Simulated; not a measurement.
Values are calculated unless marked as measured or tabulated.
U41+, configuration [Kr] 4d10 4f5 (the NIST ground configuration).

Code: a radial shooting solver on a logarithmic mesh with Libxc functionals. Model: scalar-relativistic Kohn-Sham, SCAN, spin-polarised, spherical densities, finite nucleus; open shells are filled with parallel spins first (spin-orbit coupling, left out, can overturn this in heavy ions); meta-GGA in the generalised Kohn-Sham scheme; Fermi nuclear charge, rms radius 5.8571 fm.

Energy parts (eV):
| part | energy |
|---|---|
| total | -733944.33 |
| kinetic | 866415.28 |
| electron-nucleus | -1770826.16 |
| Hartree | 181499.65 |
| exchange-correlation | -11033.09 |

Orbitals (lengths in bohr, moments of r in powers of bohr; <r^-3> diverges for s and p1/2):
orbital  occ.  eigenvalue (eV)  <1/r>  <r^-3>      <r^2>      <r>
1s down     1        -117718.7  122.6       -  0.0002620  0.01366
1s up       1        -117718.7  122.6       -  0.0002620  0.01366
2s up       1        -23402.68  28.92       -   0.003909  0.05730
2s down     1        -23402.08  28.93       -   0.003909  0.05729
2p up       3        -19732.97  24.16   47540   0.003495  0.05338
2p down     3        -19732.45  24.16   47540   0.003494  0.05338
3s up       1        -7152.364  10.71       -    0.02483   0.1472
3s down     1        -7143.285  10.73       -    0.02477   0.1471
3p up       3        -6126.250  9.372   11650    0.02654   0.1512
3p down     3        -6116.062  9.387   11690    0.02647   0.1510
3d up       5        -5238.060  8.683    1292    0.02207   0.1376
3d down     5        -5229.653  8.695    1296    0.02199   0.1373
4s up       1        -2928.120  4.889       -     0.1063   0.3073
4s down     1        -2913.802  4.873       -     0.1067   0.3079
4p up       3        -2570.997  4.373    3480     0.1199   0.3254
4p down     3        -2557.726  4.358    3452     0.1203   0.3261
4d up       5        -2222.209  4.031   371.3     0.1236   0.3287
4d down     5        -2208.416  4.015   367.8     0.1243   0.3296
4f up       5        -1881.498  3.759   89.79     0.1079   0.3079

The highest occupied level is 4f up at -1881.5 eV. Spin moment in Bohr magnetons: 5. The electron density at the nucleus is 6.754e+06 e/bohr^3 (large components only). The density falls to 0.001 e/bohr^3 at r = 0.97 bohr. For comparison, the ionisation energy in NIST's Atomic Spectra Database is 1910 eV (theoretical). In exact Kohn-Sham theory the highest level is minus the ionisation energy; the functional's error, spin-orbit coupling or QED terms that a run lacks, the filling of open shells and the uncertainty of a tabulated value can all part the two. The spin density at the nucleus is -117.7 e/bohr^3 (1s 0.0, 2s -35.5, 3s -297.2, 4s 215.0). Summed over all electrons, <r^2> = 3.171 bohr^2, which gives a Langevin (diamagnetic) susceptibility term of -2.51 x 10^-6 cm^3/mol.

Empty levels of this run are not shown, since the potential may be unsettled where no density lies.

The run behind this took 0.26 s on one thread (processor not recorded).
